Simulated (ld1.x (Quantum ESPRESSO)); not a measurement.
**LDA (PZ) TM dataset for cerium, scalar-relativistic all-electron reference.**

| Item | Value |
| --- | --- |
| Element | cerium |
| Generator | ld1.x (Quantum ESPRESSO) 7.5 |
| Type | norm-conserving Troullier–Martins (Kleinman–Bylander form) |
| Functional | LDA (PZ) |
| Relativity | scalar-relativistic |
| Frozen core | [Kr] 4d10 |
| Valence charge | 12 |
| Reference configuration | 4f1 5s2 5p6 5d0 6s0 6p0 (charge +3) |
| Partial waves | 5p (bound): rc 2.05 bohr; 5d (bound, empty): rc 2.85 bohr; 4f (bound): rc 0.90 bohr; 5s (bound): rc 1.55 bohr |
| Local potential | the s channel |
| Core correction | none |

All-electron outer shells of the reference configuration (LDA (PZ), scalar-relativistic, ld1.x):

```tsv
shell	level (eV)	outermost node (bohr)	outermost maximum (bohr)
4p	-234.26	0.33	0.62
4d	-134.05	0.31	0.66
5s	-63.90	0.75	1.37
5p	-46.09	0.81	1.53
4f	-28.98	–	0.71
5d	-23.80	0.92	2.02
6s	-20.69	1.76	3.13
6p	-15.96	2.02	3.63
```

(1) Does the generator finish with these settings?

Results:

(1) No. ld1.x (Quantum ESPRESSO) 7.5 stopped with "run_pseudo: Errors in PS-KS equation": the pseudo-atom solver did not find the valence states with the expected number of nodes, which is the usual sign of a ghost state.

Time and hardware: the calculation behind this lasted 0.45 s of wall time on one thread (processor not recorded).
